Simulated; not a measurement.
Calculated with an electronic-structure code (gas phase, PBE0-D4/def2-TZVP geometries, no zero-point term in ΔE). CBS: MP2 limit from def2 TZ/QZ plus the TZ coupled-cluster correction, frozen cores. Functionals use def2-TZVPP. HSE06 is defined as in plane-wave codes. Scalar relativity is left out up to krypton. One conformer a species, not always the lowest.

Reaction (redistribution): `C[SiH2][NH][ZnH]` + `CBO` → `C[SiH2]BO` + `C[NH][ZnH]`

**Question.** Is it downhill or uphill in electronic energy at CCSD(T)/CBS, and by how much? (An estimate is asked.)

**Answer.** The program gave: Uphill: ΔE = +2.03 eV.

**Question.** What do these levels give: PBE-D4, revPBE-D4, PBE0-D4, HSE06, HF/def2-TZVPP, HF/def2-QZVPP? (An estimate is asked.)

**Answer.** The program gave: PBE-D4 1.82, revPBE-D4 1.82, PBE0-D4 1.92, HSE06 1.90, HF/def2-TZVPP 2.09, HF/def2-QZVPP 2.10 eV.

Largest T1 diagnostic among the species: 0.015.

Leaving LDA and LC-ωPBE aside and taking each functional with its dispersion term where it has one, the values, not all of them listed here, spread over 0.25 eV, from revPBE-D4 to BHLYP-D4. LDA lies +0.08 eV from PBE without D4. From PBE to PBE0 (25 % exact exchange), in def2-TZVPP and without D4, ΔE moves by +0.10 eV. At CCSD(T), def2-SVP lies −0.12 eV from the extrapolated value and def2-TZVPP −0.02 eV.

Wall times of runs on species here (8 to 11 atoms): revPBE-D4/def2-TZVPP single point (4 runs), 1.1 to 2.8 s each on 2 to 4 threads; CCSD(T)/def2-TZVPP single point (2 runs), 17 s to 7.1 min each on 2 threads. They ran on various Arm Neoverse and Intel Xeon processors (where recorded). Some hosts were shared, so the times are rough. The program was a development build.
